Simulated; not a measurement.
Values are calculated unless marked as measured or tabulated.
Species: Os IV. Configuration: [Xe] 4f14 5d4.5 6s0.5 (fractional occupations, a model configuration).

Code: a radial shooting solver on a logarithmic mesh with Libxc functionals. Model: Dirac Kohn-Sham, LDA (Slater exchange, Perdew-Wang correlation), spin-unpolarised, spherical densities, point nucleus; open shells fill j = l - 1/2 first.

Energy parts (hartree):
part                       energy
total                 -17269.8442
kinetic                19605.2243
electron-nucleus      -43201.9066
Hartree                 6656.7231
exchange-correlation    -329.8850

Orbitals (lengths in bohr, moments of r in powers of bohr; r(max) is where P^2 peaks):
orbital,occ.,eigenvalue (hartree),r(max)
1s1/2,2,-2709.954,0.01103
2s1/2,2,-472.6521,0.06363
2p1/2,2,-452.6692,0.04711
2p3/2,4,-396.4516,0.05416
3s1/2,2,-110.8797,0.1792
3p1/2,2,-101.9322,0.1675
3p3/2,4,-89.67544,0.1819
3d3/2,4,-74.65455,0.1420
3d5/2,6,-71.99769,0.1460
4s1/2,2,-24.31054,0.4054
4p1/2,2,-20.55860,0.4043
4p3/2,4,-17.67046,0.4346
4d3/2,4,-11.50694,0.4295
4d5/2,6,-10.97199,0.4390
4f5/2,6,-3.16073,0.4024
4f7/2,8,-3.05737,0.4073
5s1/2,2,-4.54464,0.9129
5p1/2,2,-3.37696,0.9713
5p3/2,4,-2.91442,1.052
5d3/2,4,-1.36226,1.298
5d5/2,0.5,-1.31426,1.334
5f5/2,0,-0.38182,3.399
5f7/2,0,-0.38095,3.414
6s1/2,0.5,-1.15498,2.213
6p1/2,0,-0.88627,2.530
6p3/2,0,-0.81819,2.724
6d3/2,0,-0.48365,3.810
6d5/2,0,-0.47537,3.884
7s1/2,0,-0.48765,4.729

The highest occupied level is 6s1/2 at -31.429 eV. The density falls to 0.001 e/bohr^3 at r = 3.55 bohr. Summed over all electrons, <r^2> = 38.26 bohr^2, which gives a Langevin (diamagnetic) susceptibility term of -30.3 x 10^-6 cm^3/mol.

Cost: the run behind this needed 0.28 s of wall time on one thread (processor not recorded).
